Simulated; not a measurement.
`C[Si](Cl)(Cl)I` + `O=[CH][GaH2]` → `C[C](=O)[GaH2]` + `Cl[SiH](Cl)I` at 700 K and 1 bar (formal exchange of groups at a C–Si bond).

Isolated molecules relaxed with PBE0-D4/def2-TZVP; ΔE leaves out vibrations. CCSD(T)/CBS adds triple-zeta CCSD(T) − MP2 to the extrapolated MP2 energy (def2 sets, frozen cores). def2 core potentials past Kr. For Ga, I outer-core shells are correlated without core-valence functions, which leaves a few kJ/mol of doubt a bond. Scalar relativity is left out up to krypton.

```csv
species,CCSD(T)/CBS energy (Eh),H − E (kJ/mol),S (J/(mol·K))
`C[Si](Cl)(Cl)I`,-1546.10079,182.7,485.2
`O=[CH][GaH2]`,-2038.90941,130.0,373.5
`C[C](=O)[GaH2]`,-2078.18620,222.3,436.3
`Cl[SiH](Cl)I`,-1506.81701,87.9,419.4
```

H − E and S are ideal-gas, rigid-rotor, harmonic terms from PBE0-D4/def2-TZVP. 1 Eh = 2625.50 kJ/mol, R = 8.31446 J/(mol·K).

Task: By hand: ΔE, ΔH, ΔS and ΔG.

Result: ΔE = (-2078.18620) + (-1506.81701) − (-1546.10079) − (-2038.90941) = 0.00699 Eh = 18.4 kJ/mol. Δ(H − E) = 222.3 + 87.9 − 182.7 − 130.0 = -2.5, so ΔH = 15.9 kJ/mol. ΔS = 436.3 + 419.4 − 485.2 − 373.5 = -3.0 J/(mol·K). ΔG = 15.9 − 700 × (-3.0)/1000 = 18.0 kJ/mol.

Task: By hand: the equilibrium constant, and the temperature at which ΔG would vanish if ΔH and ΔS stayed fixed.

Result: log₁₀ K = −ΔG/(RT ln 10) = -1.3. ΔH and −TΔS have one sign here, so there is no such temperature. One of them is within its doubt of zero, so this could turn.

The number of gas molecules stays the same, so ΔS is small and ΔH decides. A doubt of 5 kJ/mol in ΔE shifts log₁₀ K by 0.4 here. These are equilibria of isolated gas molecules and say nothing of rates. Largest T1 diagnostic: 0.017 (customary marks: 0.02 for closed shells, 0.045 for open ones).

Wall times of runs on species here (5 to 9 atoms): PBE0-D4/def2-TZVP relaxation (4 runs), 20 s to 1.7 min each; PBE0-D4/def2-TZVP vibrational analysis (4 runs), 58 s to 2.6 min each. They ran on 2 to 4 threads of various Arm Neoverse and Intel Xeon processors (where recorded). Some hosts were shared with other jobs. The program was a development build.
